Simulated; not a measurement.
Species: the gold ion Au4+. Configuration: [Kr] 4d10 4f14 5p6 5d7 6d2 (not the ground configuration).

Method: Dirac Kohn-Sham, SOGGA, spin-unpolarised, spherical densities, finite nucleus; open shells are shared between the two j in proportion to 2j + 1; Fermi nuclear charge, rms radius 5.4371 fm; computed with a radial shooting solver on a logarithmic mesh with Libxc functionals.

Energy parts (eV):
| part | energy |
|---|---|
| total | -517641.22 |
| kinetic | 594162.38 |
| electron-nucleus | -1297944.50 |
| Hartree | 195836.45 |
| exchange-correlation | -9695.55 |

Orbitals (lengths in bohr, moments of r in powers of bohr):
orbital  occ.  eigenvalue (eV)      <r^2>  small-component weight
1s1/2       2        -80663.08  0.0003936                8.99e-02
2s1/2       2        -14287.77   0.005942                2.06e-02
2p1/2       2        -13710.30   0.004203                2.07e-02
2p3/2       4        -11875.65   0.005391                1.84e-02
3s1/2       2        -3432.160    0.03859                6.88e-03
3p1/2       2        -3171.259    0.03518                6.83e-03
3p3/2       4        -2766.420    0.04160                6.16e-03
3d3/2       4        -2331.074    0.03190                6.05e-03
3d5/2       6        -2244.020    0.03365                5.87e-03
4s1/2       2        -806.2966     0.1871                2.33e-03
4p1/2       2        -694.8055     0.1908                2.24e-03
4p3/2       4        -597.5733     0.2233                1.98e-03
4d3/2       4        -414.5686     0.2355                1.79e-03
4d5/2       6        -396.4292     0.2470                1.72e-03
4f5/2       6        -161.3811     0.2900                1.35e-03
4f7/2       8        -157.5252     0.2979                1.33e-03
5p1/2       2        -144.3346      1.054                5.43e-04
5p3/2       4        -126.1145      1.238                4.71e-04
5d3/2     2.8         -72.6255      1.819                3.26e-04
5d5/2     4.2         -70.2012      1.909                3.12e-04
6d3/2     0.8         -26.3937      10.85                6.94e-05
6d5/2     1.2         -25.9737      11.18                6.79e-05

The highest occupied level is 6d5/2 at -25.974 eV. Summed over all electrons, <r^2> = 51.15 bohr^2, which gives a Langevin (diamagnetic) susceptibility term of -40.5 x 10^-6 cm^3/mol. The electron density at the nucleus is 2.137e+06 e/bohr^3.

The calculation behind this needed 0.23 s of wall time on one thread (processor not recorded).
